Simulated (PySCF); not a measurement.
NMR data simulated for an unnamed compound:

$^{1}$H NMR (600 MHz, computed): δ 8.13 (m, 1H), 8.06 (m, 2H), 7.84 (m, 1H), 7.82 (m, 2H), 2.34 (m, 1H).

$^{13}$C{$^{1}$H} NMR (computed): δ 138.1 (CH), 137.1 (C), 136.1 (CH), 133.9 (CH), 96.9 (CH), 86.2 (C).

All values are calculated (PySCF 2.14.0 with density-fitted response routines): shielding tensors at PBE0/pcSseg-1 (GIAO), GFN2-xTB geometry. Averaged over atoms made equivalent by symmetry, fast rotation or ring inversion, no relativistic terms, one conformer, no solvent.

Referencing at the same level of theory: $^{1}$H (31.72 ppm), $^{13}$C (186.93 ppm) against TMS.

Which of these does the molecule contain: a three-membered ring, a nitrile, a C≡C triple bond, a benzene ring, a heteroaromatic ring?

## Answers


- A three-membered ring: no.
- A nitrile: no.
- A C≡C triple bond: yes (δC 96.9, 86.2; δH 2.34 (m)).
- A benzene ring: yes.
- A heteroaromatic ring: no.

The data belong to `c1c([P@H](C#C)=O)cccc1`, C8H7OP; they needn't prove each group on their own.

Carbon signals by region: 4 in the sp2 and nitrile region (100–160 ppm), 2 at 50–100 ppm.

Splittings by $^{31}$P in the carbon and heteronuclear signals aren't shown, as no couplings were computed. Shifts are as computed. Against solution values, carbons near 30 ppm lie about +3 ppm off and those near 130 ppm about +5 ppm. Of 1211 compounds with measured shifts, 218 miss one by over three times the rms of a fit or turn the order of signals round; such compounds aren't used in these exercises. Multiplicities follow the n + 1 count of equivalent neighbours, as no J values were calculated; m marks all less simple cases, F and P coupling included.

The PBE0/pcSseg-1 NMR shielding run behind this (17 atoms in its input) needed 68 s on one thread of Intel Xeon Platinum 8375C, with a peak memory of 0.94 GiB. The host was shared with other jobs, which can slow a run.
